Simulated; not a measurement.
Ir I, 77 electrons, occupied as [Kr] 4d10 4f14 5s2 5p4 5d7 6s2 5f2 (not the ground configuration).

Method: Dirac Kohn-Sham, PBE, spin-unpolarised, spherical densities, finite nucleus; open shells fill j = l - 1/2 first; Fermi nuclear charge, rms radius 5.4032 fm; computed with a radial shooting solver on a logarithmic mesh with Libxc functionals.

Energy parts (hartree):
total: -17850.0991
kinetic: 20330.5949
electron-nucleus: -44729.2540
Hartree: 6896.3697
exchange-correlation: -347.8097

Orbitals (lengths in bohr, moments of r in powers of bohr; <r^-3> diverges for s and p1/2):
| orbital | occ. | eigenvalue (hartree) | <r> | <r^-3> | <1/r> | small-component weight |
|---|---|---|---|---|---|---|
| 1s1/2 | 2 | -2793.258 | 0.01744 | - | 92.14 | 8.50e-02 |
| 2s1/2 | 2 | -489.0296 | 0.07297 | - | 22.56 | 1.94e-02 |
| 2p1/2 | 2 | -468.6242 | 0.06017 | - | 22.53 | 1.95e-02 |
| 2p3/2 | 4 | -408.8113 | 0.06848 | 18750 | 18.59 | 1.74e-02 |
| 3s1/2 | 2 | -115.0424 | 0.1899 | - | 8.283 | 6.44e-03 |
| 3p1/2 | 2 | -105.8690 | 0.1801 | - | 8.198 | 6.39e-03 |
| 3p3/2 | 4 | -92.77245 | 0.1954 | 4313 | 7.175 | 5.79e-03 |
| 3d3/2 | 4 | -77.40667 | 0.1705 | 750.3 | 7.072 | 5.68e-03 |
| 3d5/2 | 6 | -74.57618 | 0.1751 | 628.7 | 6.835 | 5.52e-03 |
| 4s1/2 | 2 | -25.22951 | 0.4232 | - | 3.494 | 2.16e-03 |
| 4p1/2 | 2 | -21.35281 | 0.4266 | - | 3.385 | 2.06e-03 |
| 4p3/2 | 4 | -18.25551 | 0.4603 | 1022 | 3.030 | 1.84e-03 |
| 4d3/2 | 4 | -11.88873 | 0.4717 | 158.0 | 2.823 | 1.64e-03 |
| 4d5/2 | 6 | -11.31347 | 0.4829 | 129.5 | 2.740 | 1.58e-03 |
| 4f5/2 | 6 | -3.21193 | 0.5287 | 25.85 | 2.340 | 1.20e-03 |
| 4f7/2 | 8 | -3.09669 | 0.5361 | 24.61 | 2.307 | 1.18e-03 |
| 5s1/2 | 2 | -4.39737 | 0.9688 | - | 1.408 | 5.32e-04 |
| 5p1/2 | 2 | -3.15970 | 1.047 | - | 1.286 | 4.56e-04 |
| 5p3/2 | 2 | -2.63677 | 1.138 | 170.5 | 1.162 | 3.92e-04 |
| 5d3/2 | 4 | -0.95516 | 1.480 | 16.32 | 0.8804 | 2.33e-04 |
| 5d5/2 | 3 | -0.89716 | 1.524 | 13.12 | 0.8526 | 2.20e-04 |
| 5f5/2 | 2 | -0.02183 | 10.25 | 0.008716 | 0.1161 | 3.23e-06 |
| 5f7/2 | 0 | -0.02180 | 10.26 | 0.008536 | 0.1160 | 3.22e-06 |
| 6s1/2 | 2 | -0.67894 | 2.418 | - | 0.5311 | 9.46e-05 |

The highest occupied level is 5f5/2 at -0.594 eV. The density falls to 0.001 e/bohr^3 at r = 4.09 bohr. The electron density at the nucleus is 1.821e+06 e/bohr^3.

Cost: the run behind this needed 0.21 s of wall time on one thread (processor not recorded).
